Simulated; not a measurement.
Calculated with an electronic-structure code (gas phase, PBE0-D4/def2-TZVP geometries, no zero-point term in ΔE). CBS: MP2 limit from def2 TZ/QZ plus the TZ coupled-cluster correction, frozen cores. DFT in def2-TZVPP. For Ga outer-core shells are correlated without core-valence functions, which leaves a few kJ/mol of doubt a bond. Scalar relativity is left out up to krypton. Each species was taken in one conformer, which may not be the lowest.

Consider the redistribution: `[OH][Ga]([F])[CH2][SiH3]` + `[SiH3]C(Cl)Cl` → `[OH][Ga]([F])[Cl]` + `[SiH3]CC([SiH3])Cl`.

`[OH][Ga]([F])[CH2][SiH3]`:

Z-matrix (Å, degrees):
```
C
Si 1 1.872
Ga 1 1.945 2 113.8
H 1 1.093 2 110.3 3 -120.8
H 1 1.094 2 108.9 3 120.6
H 2 1.488 1 109.5 3 -60.8
H 2 1.487 1 111.4 3 179.1
H 2 1.487 1 110.3 3 58.2
F 3 1.751 1 119.7 2 -111.4
O 3 1.775 1 129.5 2 68.2
H 10 0.959 3 114.4 1 -1.6
```

`[SiH3]C(Cl)Cl`:

```xyz
8

Si    0.595   -0.350    0.696
C    -0.544    0.199   -0.719
Cl    0.178    1.594   -1.548
Cl   -2.150    0.584   -0.067
H    -0.012   -1.538    1.347
H     1.917   -0.699    0.121
H     0.708    0.778    1.647
H    -0.693   -0.568   -1.476
```

`[OH][Ga]([F])[Cl]`:

```xyz
5

O     0.576   -1.126   -0.587
Ga    0.100    0.340    0.263
F     1.316    1.150    1.194
Cl   -1.848    1.161    0.214
H    -0.143   -1.526   -1.084
```

`[SiH3]CC([SiH3])Cl`:

```xyz
14

Si   -0.288   -0.019    1.923
C     0.960    0.245    0.530
C     0.622   -0.453   -0.770
Si   -0.939    0.150   -1.656
Cl    1.966   -0.241   -1.965
H    -0.642   -1.461    2.022
H     0.328    0.421    3.201
H    -1.531    0.762    1.696
H     1.071    1.322    0.368
H     1.929   -0.113    0.897
H     0.558   -1.533   -0.616
H    -0.830    1.616   -1.862
H    -2.132   -0.142   -0.814
H    -1.072   -0.554   -2.953
```

| level | ΔE (kJ/mol) |
| --- | --- |
| ωB97X-V | -129.8 |
| SCS-MP2/def2-TZVPP | -129.8 |
| MP2/CBS(def2) | -122.7 |
| CCSD/CBS(def2) | -124.9 |

Question: What does CCSD(T)/CBS give? (Estimate.)

Answer: Computed: -122.6 kJ/mol. The listed levels differ from it by -7.2, -7.2, -0.1, -2.3 kJ/mol.

Largest T1 diagnostic among the species: 0.014.

In def2-TZVPP, CCSD(T) changes the Hartree–Fock value by +17.7 kJ/mol (the triples alone add +2.3 kJ/mol) and MP2 changes it by +17.6 kJ/mol. From PBE to PBE0 (25 % exact exchange), in def2-TZVPP and without D4, ΔE moves by −8.9 kJ/mol. The D4 term adds −4.3 kJ/mol with B3LYP and −2.7 kJ/mol with PBE0; it sums over pairs of atoms, weighted by their polarisabilities, and B3LYP, whose exchange is more repulsive, gets the larger term.

B3LYP here is the variant with VWN-RPA as its local correlation; programs differ in this.

CCSD(T)/CBS has its own doubt, a few kJ/mol and more with outer-core shells, so smaller differences from it don't rank the levels.

Wall-clock times of runs on species here (5 to 14 atoms): PBE0-D4/def2-TZVPP single point (4 runs), 1.8 to 3.9 s each on 2 to 4 threads, plus one NVIDIA H100 GPU for one of the runs; wB97X-V/def2-TZVPP single point (4 runs), 2.8 to 10 s each on 2 to 4 threads, plus one NVIDIA H100 GPU for one of the runs; PBE0-D4/def2-TZVP relaxation (4 runs), 19 to 94 s each on 2 to 4 threads, plus one NVIDIA H100 GPU for one of the runs; CCSD(T)/def2-TZVPP single point (4 runs), 3.8 s to 5.1 min each on 2 to 4 threads, plus one NVIDIA H100 GPU for one of the runs; PBE0-D4/def2-TZVP vibrational analysis (2 runs), 85 to 88 s each on 2 threads. They ran on various AMD EPYC, Arm Neoverse and Intel Xeon processors (where recorded). Some hosts and some GPUs were shared, so the times are rough. The program was a development build.
